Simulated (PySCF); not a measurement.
Isomers of C5H10O3, mass 118.063 u with the commonest isotopes. Theory: PBE0/pcSseg-1 in PySCF (dipole) on a GFN2-xTB geometry, gas phase. One conformer each, none proved a minimum here; rigid rotors.

Question: Order these by radius of gyration √(Σ m r²/M), largest first.
A. `[CH3:1][O:2][C:3](=[O:4])[CH2:5][CH2:6][CH2:7][OH:8]` with C1–O2–C3–O4 1°, O2–C3–C5–C6 -153°, C3–C5–C6–C7 -159°, C5–C6–C7–O8 61°, C6–C7–O8–H 57°
B. `[CH3:1][O:2][CH2:3][CH2:4][CH2:5][C:6](=[O:7])[OH:8]` with C1–O2–C3–C4 -178°, O2–C3–C4–C5 61°, C3–C4–C5–C6 71°, C4–C5–C6–O7 7°, C5–C6–O8–H 180°
C. `[CH3:1][CH2:2][CH2:3][O:4][C:5](=[O:6])[O:7][CH3:8]` with C1–C2–C3–O4 180°, C2–C3–O4–C5 180°, C3–O4–C5–O6 0°, O4–C5–O7–C8 180°
D. `[CH3:1][O:2][C@@H:3]1[O:4][CH2:5][C@H:6]([CH3:7])[O:8]1` with C1–O2–C3–O4 -74°, O2–C3–O4–C5 -84°, C3–O4–C5–C6 -22°, O4–C5–C6–C7 122°, C5–C6–O8–C3 20°
E. `[CH3:1][O:2][C@H:3]([CH3:4])[O:5][C:6]([CH3:7])=[O:8]` with C1–O2–C3–C4 -171°, O2–C3–O5–C6 -104°, C3–O5–C6–C7 180°

Answer: C (2.391 Å), A (2.360 Å), B (2.193 Å), E (1.990 Å), D (1.822 Å).

Question: Order these by rotational constant C, largest first.
A. `[CH3:1][O:2][CH2:3][CH2:4][CH2:5][C:6](=[O:7])[OH:8]` with C1–O2–C3–C4 -178°, O2–C3–C4–C5 61°, C3–C4–C5–C6 71°, C4–C5–C6–O7 7°, C5–C6–O8–H 180°
B. `[CH3:1][O:2][C@@H:3]1[O:4][CH2:5][C@H:6]([CH3:7])[O:8]1` with C1–O2–C3–O4 -74°, O2–C3–O4–C5 -84°, C3–O4–C5–C6 -22°, O4–C5–C6–C7 122°, C5–C6–O8–C3 20°
C. `[CH3:1][O:2][C@H:3]([CH3:4])[O:5][C:6]([CH3:7])=[O:8]` with C1–O2–C3–C4 -171°, O2–C3–O5–C6 -104°, C3–O5–C6–C7 180°
D. `[CH3:1][CH2:2][CH2:3][O:4][C:5](=[O:6])[O:7][CH3:8]` with C1–C2–C3–O4 180°, C2–C3–O4–C5 180°, C3–O4–C5–O6 0°, O4–C5–O7–C8 180°
E. `[CH3:1][O:2][C:3](=[O:4])[CH2:5][CH2:6][CH2:7][OH:8]` with C1–O2–C3–O4 1°, O2–C3–C5–C6 -153°, C3–C5–C6–C7 -159°, C5–C6–C7–O8 61°, C6–C7–O8–H 57°

Answer: B (1488 MHz), C (1195 MHz), A (989.6 MHz), E (810.0 MHz), D (755.7 MHz).

Question: Order these by rotational constant A, smallest first.
A. `[CH3:1][O:2][C:3](=[O:4])[CH2:5][CH2:6][CH2:7][OH:8]` with C1–O2–C3–O4 1°, O2–C3–C5–C6 -153°, C3–C5–C6–C7 -159°, C5–C6–C7–O8 61°, C6–C7–O8–H 57°
B. `[CH3:1][CH2:2][CH2:3][O:4][C:5](=[O:6])[O:7][CH3:8]` with C1–C2–C3–O4 180°, C2–C3–O4–C5 180°, C3–O4–C5–O6 0°, O4–C5–O7–C8 180°
C. `[CH3:1][O:2][C@@H:3]1[O:4][CH2:5][C@H:6]([CH3:7])[O:8]1` with C1–O2–C3–O4 -74°, O2–C3–O4–C5 -84°, C3–O4–C5–C6 -22°, O4–C5–C6–C7 122°, C5–C6–O8–C3 20°
D. `[CH3:1][O:2][C@H:3]([CH3:4])[O:5][C:6]([CH3:7])=[O:8]` with C1–O2–C3–C4 -171°, O2–C3–O5–C6 -104°, C3–O5–C6–C7 180°
E. `[CH3:1][O:2][CH2:3][CH2:4][CH2:5][C:6](=[O:7])[OH:8]` with C1–O2–C3–C4 -178°, O2–C3–C4–C5 61°, C3–C4–C5–C6 71°, C4–C5–C6–O7 7°, C5–C6–O8–H 180°

Answer: D (2951 MHz), C (3493 MHz), E (3623 MHz), A (5874 MHz), B (8094 MHz).

| SMILES | point group | Ia (u·Å²) | Ib (u·Å²) | Ic (u·Å²) | κ | μa (D) | μb (D) | μc (D) |
| --- | --- | --- | --- | --- | --- | --- | --- | --- |
| COC(=O)CCCO | C1 | 86.04 | 605.56 | 623.93 | -0.99 | 0.87 | 0.28 | 0.86 |
| CO[C@@H]1OC[C@H](C)O1 | C1 | 144.69 | 299.47 | 339.54 | -0.80 | 0.18 | 0.33 | 1.22 |
| COCCCC(=O)O | C1 | 139.51 | 485.62 | 510.71 | -0.96 | 0.25 | 0.47 | 0.30 |
| CO[C@H](C)OC(C)=O | C1 | 171.25 | 340.53 | 423.08 | -0.67 | 0.33 | 0.49 | 0.82 |
| CCCOC(=O)OC | Cs | 62.44 | 618.91 | 668.74 | -0.98 | 0.30 | 0.43 | 0.00 |

Timing: 5 timed runs behind this (PBE0/pcSseg-1 NMR shielding; inputs of 18 atoms) needed 24 to 28 s of wall time each (median 25 s), on one thread of AMD EPYC 9R14 or Arm Neoverse V1 (where recorded). Some hosts were shared, so the times are rough.
